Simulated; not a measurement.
Bond length: PBE against PBE0 for 7 species with Cl–Ge bonds (Å; each level at its own relaxed geometries; where no basis is named, def2-TZVP; DFT functionals carry a dispersion term only where D3 is named).

```
species                                       quantity    PBE   PBE0  PBE − PBE0
-------------------------------------  ---------------  -----  -----  ----------
ClGe2H3, [Cl][Ge][GeH3] (Cs), singlet  mean Cl–Ge bond  2.211  2.190      +0.021
GeCl3(CH3), singlet                    mean Cl–Ge bond  2.160  2.137      +0.023
GeFCl3, singlet                        mean Cl–Ge bond  2.130  2.107      +0.023
GeF2Cl2, singlet                       mean Cl–Ge bond  2.120  2.097      +0.023
GeCl2(OH)2, singlet                    mean Cl–Ge bond  2.159  2.134      +0.025
GeCl(OH)3, singlet                     mean Cl–Ge bond  2.174  2.148      +0.026
GeOCl2, singlet                        mean Cl–Ge bond  2.137  2.110      +0.027
```

Over these rows PBE lies above PBE0 in 7 and below it in 0. Mean signed difference +0.024 Å (median +0.023), mean absolute 0.024 Å. Range: +0.021 (ClGe2H3, [Cl][Ge][GeH3] (Cs), singlet) to +0.027 (GeOCl2, singlet); nearest: ClGe2H3, [Cl][Ge][GeH3] (Cs), singlet.

PBE0 is itself an approximate functional, so these are differences between two approximations. How the rows were picked: each rests on the lowest structure that PBE0 found for a species, here main-group singlets alone whose bonds of this kind lie within 0.06 Å of each other, and only if it has the bonds drawn (isomer and cluster sets apart). 14 such values of this class stand on points that pass the checks (modes over 15 cm⁻¹, clear bonding, no singlet with degenerate open orbitals and, where defined, T1 under 0.022 for singlets or 0.03 for open shells and <S²> within 0.1 of the pure value); species with a large T1 in CCSD(T) are not taken. For 14 of them PBE reaches like points (same bonds, angles within 12°, torsions within 30°, angle sums at three-coordinate atoms within 8°) that pass too. These 7, one a species, are a random draw from those not tabulated elsewhere. Differences are taken before rounding.
